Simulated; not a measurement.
Values are calculated unless marked as measured or tabulated.
Neutral cobalt, configuration [Ar] 3d7 4s1 5s1 (not the ground configuration).

Code: a radial shooting solver on a logarithmic mesh with Libxc functionals. Model: Dirac Kohn-Sham, LDA (Slater exchange, Perdew-Wang correlation), spin-unpolarised, spherical densities, finite nucleus; open shells are shared between the two j in proportion to 2j + 1; Fermi nuclear charge, rms radius 3.7875 fm.

Energy parts (Ry):
part                       energy
total                 -2781.12496
kinetic                2821.61917
electron-nucleus      -6664.33253
Hartree                1175.19120
exchange-correlation   -113.60280

Orbitals (lengths in bohr, moments of r in powers of bohr; r(90%) holds 90 % of the orbital's charge):
| orbital | occ. | eigenvalue (Ry) | r(90%) | <r^4> | <1/r> | <r> | small-component weight |
|---|---|---|---|---|---|---|---|
| 1s1/2 | 2 | -557.1207 | 0.101 | 0.00004665 | 26.99 | 0.05628 | 9.42e-03 |
| 2s1/2 | 2 | -66.27490 | 0.397 | 0.01043 | 5.825 | 0.2558 | 1.75e-03 |
| 2p1/2 | 2 | -57.62413 | 0.366 | 0.007638 | 5.782 | 0.2231 | 1.73e-03 |
| 2p3/2 | 4 | -56.53719 | 0.370 | 0.008003 | 5.671 | 0.2262 | 1.71e-03 |
| 3s1/2 | 2 | -7.85613 | 1.16 | 0.7893 | 1.836 | 0.7754 | 3.84e-04 |
| 3p1/2 | 2 | -5.27719 | 1.25 | 1.070 | 1.708 | 0.8107 | 3.42e-04 |
| 3p3/2 | 4 | -5.14028 | 1.27 | 1.124 | 1.682 | 0.8206 | 3.36e-04 |
| 3d3/2 | 2.8 | -0.99618 | 1.83 | 5.892 | 1.300 | 1.046 | 2.17e-04 |
| 3d5/2 | 4.2 | -0.98180 | 1.85 | 6.057 | 1.293 | 1.052 | 2.15e-04 |
| 4s1/2 | 1 | -0.68848 | 3.99 | 109.0 | 0.4939 | 2.645 | 4.06e-05 |
| 5s1/2 | 1 | -0.11438 | 11.6 | 7699 | 0.1574 | 8.029 | 5.46e-06 |

The highest occupied level is 5s1/2 at -1.556 eV. The density falls to 0.001 e/bohr^3 at r = 3.86 bohr. The electron density at the nucleus is 1.713e+04 e/bohr^3.

The calculation behind this took 0.13 s of wall time on one thread (processor not recorded).
